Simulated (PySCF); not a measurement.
Work out the structure from these simulated measurements.

Formula: C4H10N2OSi2.

- Triplet: lowest triplet excitation (Tamm–Dancoff): 6.20 eV [TDA CAM-B3LYP/def2-SVPD]
- Polarisability: 108.4 au [CAM-B3LYP/def2-SVPD]
- NMR, other nuclei: isotropic shieldings of nuclei other than C and H, by class: -36 (1 N), 231 (1 N), 287 (1 O), 358 (1 Si), 369 (1 Si) ppm [GIAO PBE0/pcSseg-1]
- 1H NMR: chemical shifts (computed TMS as zero) by class: 5.02 (1 H), 4.96 (1 H), 4.82 (1 H), 3.59 (3 H), 2.04 (1 H), 1.46 (1 H), 0.90 (1 H), 0.73 (1 H) ppm [GIAO PBE0/pcSseg-1]
- Rotational structure: rotational constants A, B, C: 2.307, 0.702, 0.609 GHz [PBE0-D3(BJ)/def2-SVP]
- 13C NMR: chemical shifts (computed TMS as zero) by class: 125.7 (1 C), 51.3 (1 C), 14.9 (1 C), 7.6 (1 C) ppm [GIAO PBE0/pcSseg-1]
- Valence photoelectron: vertical ionisation energy: 9.98 eV [ΔSCF CAM-B3LYP/def2-SVPD]

Gas-phase values; electronic properties from PySCF, density fitting. Levels stand in brackets. The structure is a single PBE0-D3(BJ)/def2-SVP conformer in the gas phase; no vibrational or solvent corrections. NMR classes are plain means over equivalent atoms (diastereotopic ones count apart unless rotation or inversion swaps them), as if these changed places fast.

Question: Give a SMILES that accounts for the data.

Answer: Numbering: `[CH3:1][O:2][Si@@H:3]1[CH2:4][C@@H:5]([C:6]#[N:7])[SiH2:8][NH:9]1`. Its formula, C4H10N2OSi2, gives 3 degrees of unsaturation: 1 ring and 2 π bonds in the structure found. 4 carbons fall into 4 classes; from least to most shielded: nitrile carbon [C6] (125.7 ppm), methoxy carbon [C1] (51.3 ppm), ring sp3 carbon bound to silicon [C4] (14.9 ppm), ring sp3 carbon bound to silicon [C5] (7.6 ppm). Hydrogen classes from least to most shielded: 1 H on an oxygen-bound silicon, Si3 (5.02 ppm), 1 H on an SiH2 silicon, Si8 (4.96 ppm), 1 H on an SiH2 silicon, Si8 (4.82 ppm), 3 H on a methoxy carbon, C1 (3.59 ppm), 1 H on an sp3 carbon bound to silicon, C5 (2.04 ppm), 1 H on an sp3 carbon bound to silicon, C4 (1.46 ppm), 1 H on a nitrogen bridging silicon atoms, N9 (0.90 ppm), 1 H on an sp3 carbon bound to silicon, C4 (0.73 ppm). The other shieldings belong to: -36 ppm, nitrile nitrogen [N7]; 231 ppm, nitrogen bridging silicon atoms [N9]; 287 ppm, silyl ether oxygen [O2]; 358 ppm, oxygen-bound silicon [Si3]; 369 ppm, SiH2 silicon [Si8]. The first electron is taken from the HOMO, whose largest Löwdin shares are 0.49 on the nitrogen bridging silicon atoms, 0.12 on the SiH2 silicon, 0.10 on the silyl ether oxygen and 0.07 on an Si–H hydrogen. The optimised geometry has point group C1 and is an asymmetric top. Structure: `CO[Si@@H]1C[C@@H](C#N)[SiH2]N1`. Computed isomers that give other values at the same levels: `Cc1cc(N([SiH3])[SiH3])on1` (13C chemical shifts (computed TMS as zero) by class: 174.4 (1 C), 164.7 (1 C), 85.1 (1 C), 13.9 (1 C) ppm); `CO[Si@@H]1C[C@H](C#N)[SiH2]N1` (smallest rotational constant: 0.560 GHz; this holds for the one conformer computed); `N#CCO[Si@H]1CC[SiH2]N1` (13C chemical shifts (computed TMS as zero) by class: 122.4 (1 C), 52.0 (1 C), 7.2 (1 C), 4.8 (1 C) ppm). The assignments are read from this structure; whether some other isomer fits the data as well wasn't checked. The mirror image fits equally.

Wall time of the runs with 19 atoms in the input: PBE0/pcSseg-1 NMR shielding (3 runs), 36 to 99 s each; PBE0-D3(BJ)/def2-SVP geometry optimisation (2 runs), 2.7 to 9 min each; TDDFT CAM-B3LYP/def2-SVPD, 7.7 min. They ran on one thread of Arm Neoverse N1 or Arm Neoverse V2. Each time covers all that its run computed. The hosts were shared, so the times are rough.
